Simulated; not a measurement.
Family: H-ended zinc-blende GaSb [110] rods of face-fused cages. Gas-phase values, no solvent. Each species was relaxed from one start; no search for lower structures was made at this level. In the def2 sets, heavy atoms carry core potentials.

All values below come from PBE-D3(BJ)/def2-SVP run with an electronic-structure code. All candidates: neutral, multiplicity 1.

```
Quantity                                   Value
--------------------------------------  --------
vertical ionisation energy (Delta-SCF)   6.73 eV
HOMO                                    -5.29 eV
HOMO–LUMO gap                            2.30 eV
```

Problem. Name which member has these values.
(A) Ga15Sb15H36 rod of 6 cages
(B) Ga7Sb7H20 rod of 2 cages
(C) Ga11Sb11H28 rod of 4 cages

Solution. C, Ga11Sb11H28 rod of 4 cages. The others give Ga7Sb7H20 rod of 2 cages: 7.49 eV, -5.79 eV, 3.29 eV; Ga15Sb15H36 rod of 6 cages: 6.27 eV, -4.98 eV, 1.62 eV
